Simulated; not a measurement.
Reactions of CH8GeInN, SMILES `C[N]([GeH3])[InH2]`.

Computed with an electronic-structure code on PBE0-D4/def2-TZVP structures; ΔE is electronic, products minus reactants. CCSD(T)/CBS adds triple-zeta CCSD(T) − MP2 to the extrapolated MP2 energy (def2 sets, frozen cores). This one scheme is used for every species, atoms too. No spin–orbit coupling; open shells (•) take unrestricted orbitals. Spin–orbit coupling would lower the free atoms: a little for C; clearly for Ge; strongly for In. def2 core potentials past Kr. Bonds to Ge, In, Se are less sure, by a few kJ/mol each and by 10 to 20 or more in all where they break to atoms, as the def2 sets lack core-valence functions. Scalar relativity is left out up to krypton. One conformer a species, not always the lowest.

Q: Order these by ΔE at CCSD(T)/CBS, lowest first. (Best estimate.)
A. `C[N]([GeH3])[InH2]` + `N[SiH2]S` → `N[SiH2][S][GeH3]` + `C[NH][InH2]`
B. `C[N]([GeH3])[InH2]` + H₂S → `[SH][InH2]` + `C[NH][GeH3]`
C. `C[N]([GeH3])[InH2]` + `O=C[SeH]` → `O=C[Se][GeH3]` + `C[NH][InH2]`
D. `C[N]([GeH3])[InH2]` → `[InH2]`• + `C[N][GeH3]`•
E. `C[N]([GeH3])[InH2]` + `NB(O)F` → `NB(F)[O][GeH3]` + `C[NH][InH2]`
F. `C[N]([GeH3])[InH2]` → C• + Ge• + 8 H• + In• + N•
G. `C[N]([GeH3])[InH2]` + `C=N` → `C=[N][InH2]` + `C[NH][GeH3]`
H. `C[N]([GeH3])[InH2]` + `C[SeH]` → `C[Se][InH2]` + `C[NH][GeH3]`

A: H (-79.4 kJ/mol), B (-62.9 kJ/mol), C (-54.8 kJ/mol), A (-39.5 kJ/mol), E (-21.6 kJ/mol), G (+43.3 kJ/mol), D (+346.3 kJ/mol), F (+3509.2 kJ/mol).

Largest T1 diagnostic: 0.018, for `[InH2]`•.

Wall-clock times of runs on species here (3 to 12 atoms): PBE0-D4/def2-TZVP relaxation (17 runs), 0.6 s to 6.5 min each on 2 to 4 threads, plus one NVIDIA H100 GPU for one of the runs; PBE0-D4/def2-TZVP vibrational analysis (15 runs), 2.9 s to 7.5 min each on 2 to 4 threads, plus one NVIDIA H100 GPU for one of the runs. They ran on various AMD EPYC, Arm Neoverse and Intel Xeon processors (where recorded). Some hosts and some GPUs were shared with other jobs. The program was a development build.
